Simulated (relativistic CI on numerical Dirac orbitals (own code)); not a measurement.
## Electric-dipole transitions in Pa LVI

These numbers are calculated, not measured: Dirac-Coulomb-Breit CI, KLI orbitals optimised for each configuration, a model potential for QED, unscaled Slater integrals (own radial code, finite nucleus).

Configuration list (outside the closed core [Ar] 3d10): 4s2.4p6, 4s2.4p5.4d, 4s2.4p5.4f, 4s.4p6.4d, 4s.4p6.4f, 4p6.4d.4f, 4s2.4p5.5s, 4p6.4d2, 4p5.4d3, 4p5.4d2.4f, 4p5.4d2.5s, 4p6.4f2, 4p5.4d.4f2, 4p5.4f3, 4p5.4f2.5s. Double excitations out of closed p, d and f shells are left out; levels of such configurations are missing from the list, as are those of other unlisted configurations, and high levels can miss mixing partners.

```csv
λ vac (Å),Lower,Upper,A (s⁻¹),gf,Branching (%)
10.316,4s2.4p6 1S_0 [1],4s2.4p5.5s 1P°_1 [35],1.42e+13,6.79e-01,99.9
23.488,4s2.4p6 1S_0 [1],4s2.4p5.4d 1P°_1 [11],8.16e+12,2.02e+00,100.0
24.225,4p6.4d2 3F_2 [36],4p5.4d3 3F°_2 [141],5.98e+12,2.63e+00,n/a
26.905,4s2.4p5.4d 1D°_2 [7],4s.4p6.4d 1D_2 [25],2.48e+12,1.35e+00,40.2
27.251,4s2.4p5.4f 1F_3 [17],4s.4p6.4f 1F°_3 [33],2.09e+12,1.63e+00,31.8
27.259,4s2.4p5.4d 3F°_3 [4],4s.4p6.4d 3D_2 [23],4.11e+12,2.29e+00,63.9
27.319,4s2.4p5.4d 3P°_1 [3],4s.4p6.4d 3D_1 [22],2.90e+12,9.74e-01,41.3
27.336,4s2.4p5.4d 3D°_3 [8],4s.4p6.4d 1D_2 [25],1.87e+12,1.04e+00,30.1
27.340,4s2.4p5.4f 3G_5 [16],4s.4p6.4f 3F°_4 [32],3.85e+12,3.88e+00,57.5
27.373,4s2.4p5.4d 3F°_4 [6],4s.4p6.4d 3D_3 [24],3.67e+12,2.89e+00,60.1
27.376,4s2.4p5.4f 3G_4 [14],4s.4p6.4f 3F°_3 [31],3.87e+12,3.04e+00,55.7
27.384,4s2.4p5.4d 3D°_2 [5],4s.4p6.4d 3D_2 [23],1.65e+12,9.27e-01,25.6
27.605,4s2.4p5.4d 3D°_2 [5],4s.4p6.4d 3D_1 [22],2.54e+12,8.70e-01,36.1
27.912,4s2.4p5.4f 3F_4 [19],4s.4p6.4f 3F°_4 [32],1.60e+12,1.68e+00,23.9
28.040,4s2.4p5.4d 3D°_3 [8],4s.4p6.4d 3D_3 [24],1.67e+12,1.38e+00,27.4
36.067,4p6.4d2 3F_2 [36],4p6.4d.4f 3G°_3 [98],4.06e+12,5.54e+00,n/a
36.817,4p6.4d2 3F_3 [38],4p6.4d.4f 3G°_4 [122],1.93e+12,3.54e+00,n/a
37.484,4p6.4d2 1G_4 [40],4p6.4d.4f 1H°_5 [124],2.42e+12,5.61e+00,n/a
38.493,4s2.4p5.4d 3D°_2 [5],4s2.4p5.4f 3F_3 [15],7.53e+11,1.17e+00,75.5
38.526,4s2.4p5.4d 3F°_2 [10],4s2.4p5.4f 3G_3 [26],9.24e+11,1.44e+00,95.7
38.780,4s2.4p5.4d 3F°_3 [4],4s2.4p5.4f 3G_4 [14],9.13e+11,1.85e+00,95.7
40.294,4s2.4p6 1S_0 [1],4s2.4p5.4d 1P°_1 [9],2.10e+12,1.53e+00,100.0
40.431,4p6.4d2 1G_4 [40],4p5.4d3 1F°_3 [114],1.76e+12,3.02e+00,n/a
40.640,4p6.4d2 3F_4 [42],4p5.4d3 3F°_4 [135],2.23e+12,4.97e+00,n/a
42.014,4p6.4d2 3F_4 [42],4p6.4d.4f 3G°_5 [132],1.40e+12,4.08e+00,n/a
43.995,4s2.4p5.4d 3P°_2 [18],4s2.4p5.4f 3D_3 [28],7.86e+11,1.60e+00,79.6
44.138,4s2.4p5.4d 1D°_2 [7],4s2.4p5.4f 1F_3 [17],5.40e+11,1.10e+00,86.5
44.179,4s2.4p5.4d 3F°_4 [6],4s2.4p5.4f 3G_5 [16],6.65e+11,2.14e+00,100.0
44.413,4s2.4p5.4d 3D°_3 [8],4s2.4p5.4f 3F_4 [19],6.09e+11,1.62e+00,87.3
44.468,4s2.4p5.4d 3F°_3 [20],4s2.4p5.4f 3G_4 [29],6.59e+11,1.76e+00,99.5
```

Terms are leading LS components. Brackets give the number of a level in order of energy, since labels repeat. The list gives strong lines, with weight on those to low levels, without lines whose two gauges differ by over a factor of 2.5, among the lowest 200 of 1757 levels, so that lines to higher ones, which can be the strongest, are missing. Levels whose partners in the same complex of configurations lie outside the list can be far off, and so can their lines. Rates are taken at the computed energies, electric ones in the length gauge.

At this charge energies of transitions that change n are usually good to better than 1 %, and those within a shell (Δn = 0) to a few per cent.

LS names give the leading component of a level, which can be under half, so a name can repeat, a term be missing and a line seem to break the LS rules.

The run behind this took 1.4 s of wall time on one thread of Arm Neoverse V1. The host was shared with other jobs, which can slow a run.
